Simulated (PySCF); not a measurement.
Isomers of C2H8Si2. Isolated molecules, 0 K electronic values unless said otherwise. One relaxed conformer stands for each flexible species; it need not be the lowest. Strings in code marks are SMILES.

Method: B3LYP-D3(BJ)/def2-TZVP (PySCF). B3LYP has the VWN-RPA correlation part, as in Gaussian. 

| species | HOMO (eV) | dipole moment (D) | HOMO–LUMO gap (eV) |
|---|---|---|---|
| `C1(C)[SiH2][SiH2]1` | -6.43 | [?] | 6.06 |
| `C1C[SiH2][SiH2]1` | -7.24 | [?] | [?] |
| `[SiH3][SiH]1CC1` | -6.66 | 0.16 | 6.28 |
| `C1[SiH2][C@@H]1[SiH3]` | -6.85 | 1.04 | 6.66 |
| `C=[Si](C)[SiH3]` | -6.08 | 1.43 | 4.81 |
| `[SiH3]/C=C/[SiH3]` | -7.82 | 0.00 | [?] |
| `[SiH3]/C=C\[SiH3]` | [?] | 0.80 | [?] |
| `C/[SiH]=C\[SiH3]` | -6.32 | 2.44 | 5.04 |

Task: Complete the blanks.

Result: 
- `C1(C)[SiH2][SiH2]1`, dipole moment (D): 0.55
- `C1C[SiH2][SiH2]1`, dipole moment (D): 0.62
- `C1C[SiH2][SiH2]1`, HOMO–LUMO gap (eV): 7.10
- `[SiH3]/C=C/[SiH3]`, HOMO–LUMO gap (eV): 6.65
- `[SiH3]/C=C\[SiH3]`, HOMO (eV): -7.76
- `[SiH3]/C=C\[SiH3]`, HOMO–LUMO gap (eV): 6.45
